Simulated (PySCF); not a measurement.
```xyz
5

B     -0.3043    -0.3354    -0.0201
Si     1.0112     0.3481     1.0326
H     -1.1676    -0.8097    -0.6775
H     -0.4013     0.9460     0.2664
H      0.8620    -0.1489    -0.6014
```

Charge 0, multiplicity 1.

Q: Give the Mulliken and meta-Löwdin atomic charges from PBE0-D3(BJ)/def2-TZVP in PySCF.

A: 
```csv
atom,Mulliken (e),meta-Löwdin (e)
B1,-0.21,-0.48
Si2,-0.08,0.24
H3,0.06,0.06
H4,0.12,0.09
H5,0.12,0.09
```
